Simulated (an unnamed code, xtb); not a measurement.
One start, two levels: C2H4Ga2 (intended: SMILES [GaH2][C]#[C][GaH2]), all coordinates scaled by 1.40.

```xyz
8

Ga    -0.2558     3.3219    -1.4821
C      0.2160     0.7854    -0.3547
C      0.4829    -0.7374     0.3182
Ga     0.9039    -3.2996     1.4042
H      0.8568     4.1007    -2.9073
H     -2.5645     3.8608    -1.5214
H     -0.8710    -4.7868     0.9205
H      1.2316    -3.2449     3.6225
```
Charge 0, spin multiplicity 1.

With GFN2-xTB as run in xtb the first stationary point (minimum) lies 224.9 kcal/mol below the start; the intended bonds are there; point group D2 where the optimisation stopped (the twist between the two GaH2 groups is very soft and was still drifting, so this label reflects the convergence threshold).

Question: What does PBE0/def2-TZVP, restricted as run in the unnamed code give from the same start?

Answer: The same connectivity: the first stationary point (minimum) lies 347.1 kcal/mol below the start; the intended bonds are there; point group D2d.
Distances (Å): Ga1–C2 1.915, Ga1–H5 1.561, Ga1–H6 1.561, C2–C3 1.222, C3–Ga4 1.915, Ga4–H7 1.561, Ga4–H8 1.561; angles (°): C2–Ga1–H5 118.2, C2–Ga1–H6 118.2, H5–Ga1–H6 123.7, Ga1–C2–C3 180.0, C2–C3–Ga4 180.0, C3–Ga4–H7 118.2, C3–Ga4–H8 118.2, H7–Ga4–H8 123.7.  Bonds are judged by distance (1.2 times the sum of covalent radii, 1.32 for bridging hydrogen, 1.5 where pieces are held stiffly; atoms across a flat four-ring of two O, N, S or halogen bridges, and doubly bridged s-block atoms, are not joined).
